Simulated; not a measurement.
Th LVII, configuration [Ar] 3d10 4s2 4p4 (the NIST ground configuration).

Method: Dirac Kohn-Sham, BLYP, spin-unpolarised, spherical densities, finite nucleus; open shells fill j = l - 1/2 first; Fermi nuclear charge, rms radius 5.7848 fm; computed with a radial shooting solver on a logarithmic mesh with Libxc functionals.

Energy parts (eV):
part                       energy
total                  -654330.04
kinetic                 804701.55
electron-nucleus      -1565789.91
Hartree                 115855.68
exchange-correlation     -9097.36

Orbitals (lengths in bohr, moments of r in powers of bohr; r(max) is where P^2 peaks):
| orbital | occ. | eigenvalue (eV) | <r^4> | <1/r> | r(max) |
|---|---|---|---|---|---|
| 1s1/2 | 2 | -112859.2 | 2.204e-07 | 117.8 | 0.008453 |
| 2s1/2 | 2 | -23475.10 | 0.00003002 | 29.70 | 0.05018 |
| 2p1/2 | 2 | -22764.66 | 0.00001724 | 29.67 | 0.03599 |
| 2p3/2 | 4 | -19321.88 | 0.00003135 | 22.25 | 0.04464 |
| 3s1/2 | 2 | -8105.080 | 0.001001 | 11.02 | 0.1404 |
| 3p1/2 | 2 | -7788.651 | 0.0008445 | 10.93 | 0.1300 |
| 3p3/2 | 4 | -6970.244 | 0.001276 | 8.976 | 0.1467 |
| 3d3/2 | 4 | -6475.031 | 0.0007922 | 8.856 | 0.1127 |
| 3d5/2 | 6 | -6304.543 | 0.0008916 | 8.454 | 0.1171 |
| 4s1/2 | 2 | -3908.143 | 0.01406 | 5.305 | 0.2964 |
| 4p1/2 | 2 | -3768.035 | 0.01353 | 5.231 | 0.2903 |
| 4p3/2 | 2 | -3489.504 | 0.01830 | 4.552 | 0.3163 |

The highest occupied level is 4p3/2 at -3489.5 eV. The density falls to 0.001 e/bohr^3 at r = 0.80 bohr. For comparison, the ionisation energy in NIST's Atomic Spectra Database is 3522 eV (theoretical). In exact Kohn-Sham theory the highest level is minus the ionisation energy, but local and semilocal functionals leave it too shallow, through self-interaction and a potential that decays too fast; potentials with the right tail come closer. The electron density at the nucleus is 5.227e+06 e/bohr^3. Summed over all electrons, <r^2> = 1.092 bohr^2, which gives a Langevin (diamagnetic) susceptibility term of -0.865 x 10^-6 cm^3/mol.

Beside tabulated values, note that spin-unpolarised runs miss the spin-polarisation part of the exchange energy of open shells.

Time and hardware: the run behind this took 0.09 s of wall time on one thread (processor not recorded).
